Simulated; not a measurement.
All-electron atom: Co+ in [Ar] 3d8. Method: scalar-relativistic Kohn-Sham, LDA (Slater exchange, Perdew-Zunger correlation), spin-polarised, spherical densities, finite nucleus; open shells are filled with parallel spins first; Fermi nuclear charge, rms radius 3.7875 fm; computed with a radial shooting solver on a logarithmic mesh with Libxc functionals.

Local quantities along the radius. ELF = 1/(1 + alpha^2) is the electron localisation function; alpha = (tau - tau_W)/tau_unif compares the Pauli kinetic energy density with that of the uniform gas (summed over spins); r v_xc is r times the local exchange-correlation potential of spin up (hartree bohr). tau is taken from the large components.

r (bohr),ELF,alpha,r v_xc
0.00213,1.000,0.01655,-0.05019
0.002796,1.000,0.01689,-0.06487
0.003641,1.000,0.01759,-0.08292
0.004779,1.000,0.01883,-0.1063
0.006273,1.000,0.02080,-0.1353
0.008168,0.999,0.02378,-0.1698
0.01072,0.999,0.02864,-0.2122
0.01407,0.999,0.03670,-0.2615
0.01847,0.997,0.05096,-0.3164
0.02405,0.994,0.07723,-0.3723
0.03157,0.982,0.1342,-0.4276
0.04144,0.933,0.2684,-0.4742
0.05396,0.745,0.5851,-0.5068
0.07083,0.400,1.224,-0.5334
0.09297,0.284,1.588,-0.5797
0.122,0.477,1.048,-0.6700
0.1589,0.740,0.5924,-0.7758
0.2086,0.819,0.4705,-0.8478
0.2738,0.643,0.7447,-0.8448
0.3565,0.226,1.852,-0.8107
0.4679,0.289,1.567,-0.8813
0.6142,0.684,0.6792,-1.032
0.8061,0.772,0.5427,-1.107
1.05,0.665,0.7095,-1.063
1.378,0.393,1.242,-0.9367
1.808,0.162,2.275,-0.7886
2.355,0.066,3.760,-0.6494
3.091,0.022,6.720,-0.5034
4.057,0.004,15.50,-0.3511
5.325,0.000,51.70,-0.2083
6.934,0.000,262.2,-0.1004

On this mesh the ELF has minima near r = 0.093, 0.41 bohr, which separate the shells, and maxima near 0.21 (0.82), 0.81 (0.77).

Timing: the calculation behind this took 0.19 s on one thread (processor not recorded).
